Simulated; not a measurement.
Ionisation ladder of cerium, from Ce XXX to Ce XXXVIII. Each ion is in the ground configuration listed by NIST, and IE = E(next ion) - E(this ion). All-electron calculation, Dirac Kohn-Sham, BLYP, spin-unpolarised, spherical densities, point nucleus; open shells are shared between the two j in proportion to 2j + 1. Program: a radial shooting solver on a logarithmic mesh with Libxc functionals.

species	configuration	IE, Delta-SCF (eV)	<r> HOMO (bohr)	IE, NIST (eV)	kind	error (eV)
Ce XXX	[Ar] 3d10 4s1	1108.0	0.560	1103.5	semi-emp.	+4.5
Ce XXXI	[Ar] 3d10	1916.5	0.247	1908	theory	+8.5
Ce XXXII	[Ar] 3d9	2007.9	0.244	1994	theory	+13.9
Ce XXXIII	[Ar] 3d8	2100.9	0.241	2087	theory	+13.9
Ce XXXIV	[Ar] 3d7	2195.3	0.239	2185	theory	+10.3
Ce XXXV	[Ar] 3d6	2291.3	0.236	2280	theory	+11.3
Ce XXXVI	[Ar] 3d5	2388.7	0.234	2378	theory	+10.7
Ce XXXVII	[Ar] 3d4	2487.6	0.231	2500	theory	-12.4
Ce XXXVIII	[Ar] 3d3	2587.9	0.229	2600	theory	-12.1

Reference values: NIST Atomic Spectra Database (exp. = measured, semi-emp. = semi-empirical, theory = theoretical value adopted there). The ionisation energy per charge of the ion left behind rises most, in proportion, at Ce XXXI ([Ar] 3d10), from 36.933 to 61.822 eV. Spin polarisation and multiplet splitting are left out, so open shells lie too high by an amount that depends on their filling. Sharing an open shell by 2j + 1 raises it above the true ground level by a part of the spin-orbit splitting, which enters the differences from NIST.

Beside tabulated values, note that spin-unpolarised runs miss the spin-polarisation part of the exchange energy of open shells.

Run times: 10 timed runs behind this needed 0.1 to 5.2 s of wall time each (median 0.11 s), on one thread (processor not recorded).
